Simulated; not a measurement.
All-electron atom: Bh16+ in [Rn] 5f5. All-electron calculation, scalar-relativistic Kohn-Sham, LB94 model potential, spin-polarised, spherical densities, finite nucleus; open shells are filled with parallel spins first (spin-orbit coupling, left out, can overturn this in heavy ions); Fermi nuclear charge, rms radius 5.97 fm (estimated from 0.836 A^(1/3) + 0.57 fm). Program: a radial shooting solver on a logarithmic mesh with Libxc functionals.

Unscreened Slater integrals over Kohn-Sham orbitals (hartree). They are taken over the spin-up orbitals.

\begin{tabular}{lr}
integral & value \\ \hline
F0(6p,6p) & 0.83448 \\
F2(6p,6p) & 0.45874 \\
F0(6p,5f) & 0.96078 \\
F2(6p,5f) & 0.40804 \\
G2(6p,5f) & 0.17659 \\
G4(6p,5f) & 0.14905 \\
F0(6p,6s) & 0.88807 \\
G1(6p,6s) & 0.54666 \\
F0(6p,5d) & 0.98886 \\
F2(6p,5d) & 0.37587 \\
G1(6p,5d) & 0.10504 \\
G3(6p,5d) & 0.10666 \\
F0(5f,5f) & 1.2670 \\
F2(5f,5f) & 0.65746 \\
F4(5f,5f) & 0.44433 \\
F6(5f,5f) & 0.33283 \\
F0(5f,6s) & 1.0661 \\
G3(5f,6s) & 0.26233 \\
F0(5f,5d) & 1.3448 \\
F2(5f,5d) & 0.69432 \\
F4(5f,5d) & 0.46958 \\
G1(5f,5d) & 0.86234 \\
G3(5f,5d) & 0.54807 \\
G5(5f,5d) & 0.39772 \\
F0(6s,6s) & 0.96176 \\
F0(6s,5d) & 1.1053 \\
G2(6s,5d) & 0.20082 \\
F0(5d,5d) & 1.4425 \\
F2(5d,5d) & 0.76463 \\
F4(5d,5d) & 0.52638 \\
\end{tabular}

Derived for the open shells (J is the average intra-shell exchange parameter used in DFT+U). 5f: F4/F2 = 0.676, F6/F2 = 0.506, J = (286 F2 + 195 F4 + 250 F6)/6435 = 0.05562 hartree.

Run time: the run behind this took 0.4 s of wall time on one thread (processor not recorded).
